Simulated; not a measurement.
The numbers below are computed, except where a source is named.
Species: Ir4+. Configuration: [Xe] 4f14 5d4 6d1 (not the ground configuration). Level of theory: scalar-relativistic Kohn-Sham, exchange-only PBE, spin-polarised, spherical densities, finite nucleus; open shells are filled with parallel spins first (spin-orbit coupling, left out, can overturn this in heavy ions); Fermi nuclear charge, rms radius 5.4032 fm (a radial shooting solver on a logarithmic mesh with Libxc functionals).

X-ray form factor f0, the Fourier transform of the density (f0(0) = 73):

sin(theta)/lambda (1/angstrom),f0 (electrons)
0.05,72.230
0.1,70.220
0.15,67.523
0.2,64.484
0.25,61.242
0.3,57.908
0.4,51.451
0.5,45.770
0.6,40.950
0.8,33.233
1,27.284
1.25,21.847
1.5,18.281
2,14.350

Run time: the calculation behind this needed 0.37 s on one thread (processor not recorded).
